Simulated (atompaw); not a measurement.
Pseudopotential generation for Hf (Z = 72): PAW (atompaw), LDA (PW92), scalar-relativistic.

* Element: hafnium
* Generator: atompaw 4.2.0.5
* Type: PAW
* Functional: LDA (PW92)
* Relativity: scalar-relativistic
* Frozen core: [Kr] 4d10 4f14
* Valence charge: 12
* Reference configuration: 5s2 5p6 5d2 6s1 6p0 (charge +1)
* Partial waves: 5s (bound): rc 1.35 bohr; 6s (bound): rc 1.65 bohr; 5p (bound): rc 2.05 bohr; 6p (bound, empty): rc 2.05 bohr; 5d (bound): rc 1.90 bohr; 5d channel at 1 Ry: rc 2.05 bohr
* Local potential: bessel scheme, radius 1.40 bohr
* Core correction: smooth core density matched at 1.25 bohr
* Augmentation charge: sinc compensation charge, radius 1.70 bohr; PAW radius 2.05 bohr; waves and projectors: custom polynom vanderbiltortho

All-electron outer shells of the reference configuration (LDA (PW92), scalar-relativistic, ld1.x):

```csv
shell,level (eV),outermost node (bohr),outermost maximum (bohr)
5s,-74.20,0.55,1.01
5p,-42.74,0.60,1.16
4f,-24.07,–,0.45
6s,-11.25,1.36,2.75
5d,-9.48,0.67,1.67
6p,-6.52,1.64,3.57
```

Calculated quality:

* Cutoffs needed: 30 Ry and 55 Ry (the cutoffs (Ry, on a coarse ladder) from which the occupation-weighted sum of valence levels, in a spherical-Bessel basis at the reference potential, stays within 10 and 1 mRy of its value at 400 Ry)
* Ghost test: no extra level below or beside the all-electron valence levels (s, p, d, f tested) (spherical-Bessel basis up to 400 Ry, 20 bohr box)
* Lowest eigenvalue of the overlap operator: 0.12 (s channel)
* Overlap eigenvalues printed by atompaw (projector basis): 0.0896, 0.206, 1.81, 49.7, 287, 632
* Share of each valence orbital outside the PAW sphere: 5s 2 %, 6s 88 %, 5p 8 %, 6p 95 %, 5d 51 %

Generation and tests took about 9.5 s on one core of a shared server CPU.
